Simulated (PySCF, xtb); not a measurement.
B(H)(Cl)2(HNMe2) (C2H8BCl2N), SMILES CNC.ClBCl (of its parts, which are bonded in the computed structure), neutral, multiplicity 1.

GFN2-xTB (xtb 6.7.1) at its own geometry gives an orbital gap of 8.89 eV and a dipole moment of 7.07 D.

Geometry optimised at PBE0-D3(BJ)/def2-SVP. The structure was generated by enumeration; whether it is a known compound was not checked.

**Question.** What does HF/def2-TZVP (PySCF) give? (An estimate is asked for; the answer gives what the named calculation found.)

**Answer.** gap 13.92 eV (levels -10.95 and 2.97 eV), dipole 6.66 D.
